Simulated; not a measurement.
The curium ion Cm48+, 48 electrons, occupied as [Kr] 4d10 4f2 (the NIST ground configuration). Calculated with a radial shooting solver on a logarithmic mesh with Libxc functionals: scalar-relativistic Kohn-Sham, PBEsol, spin-polarised, spherical densities, point nucleus; open shells are filled with parallel spins first (spin-orbit coupling, left out, can overturn this in heavy ions).

Normalised radial functions P(r) = r R(r), r in bohr:

```
   r/bohr * 4d down (the largest magnitude, 2.08, reaches the edge; | marks zero)
0.0007472                             *
0.0008425                             *
0.0009499                             *
 0.001071                             *
 0.001208                             *
 0.001362                             *
 0.001535                             *
 0.001731                             *
 0.001936                             *
 0.002183                             *
 0.002461                             *
 0.002775                             *
 0.003129                             *
 0.003528                             *
 0.003977                             *
 0.004485                             *
 0.005056                             *
 0.005701                             *
 0.006428                             *
 0.007247                             *
 0.008171                             *
 0.009213                             *
  0.01039                             *
  0.01171                             |*
  0.01321                             |*
  0.01489                             |*
  0.01679                             |*
  0.01893                             | *
  0.02134                             |  *
  0.02387                             |  *
  0.02691                             |   *
  0.03035                             |    *
  0.03421                             |      *
  0.03858                             |       *
  0.04349                             |         *
  0.04904                             |           *
  0.05529                             |            *
  0.06234                             |              *
  0.07029                             |               *
  0.07925                             |                *
  0.08936                             |                *
   0.1007                             |              *
   0.1136                             |            *
   0.1281                             |       *
   0.1444                             |  *
   0.1628                         *   |
   0.1836                  *          |
    0.207            *                |
   0.2334      *                      |
   0.2631   *                         |
   0.2943  *                          |
   0.3318   *                         |
   0.3741       *                     |
   0.4218            *                |
   0.4756                 *           |
   0.5363                     *       |
   0.6046                        *    |
   0.6817                           * |
   0.7686                            *|
   0.8667                             *
   0.9771                             *
```

4d down: eigenvalue -2813.4 eV, 1 radial node at r = 0.152 bohr, <r> = 0.303 bohr, 90 % of the charge inside 0.442 bohr.

Time and hardware: the run behind this took 0.29 s of wall time on one thread (processor not recorded).
